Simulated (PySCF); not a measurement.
[AtI2]- (singlet). Level of theory: PBE0/[At def2-TZVPD with ECP60, I def2-TZVPD with ECP28], scalar-relativistic core potentials, density fitting, no spin–orbit coupling, PySCF.

Harmonic bands of its minimum:

| ω (cm⁻¹) | IR (km/mol, summed over degenerate members) | degeneracy |
| --- | --- | --- |
| 49 | 0.7 | 2 |
| 115 | 0.0 | 1 |
| 129 | 82.3 | 1 |

**Question.** The central atom is At. Infer the point group and assign the bands.

**Answer.** D∞h. The modes span πu + σg+ + σu+: 49 πu, 115 σg+, 129 σu+. The computed geometry has At–I 2.998 Å (×2); I–At–I 180.0°.

This need not be the most stable arrangement of these atoms. The lowest empty level of this anion is unbound, so it and the gap depend on the basis. With an element this heavy the missing spin–orbit coupling can shift these numbers.

Timing: the PySCF run behind this (3 atoms in its input) took 71 s of wall time on 8 threads (processor not recorded).
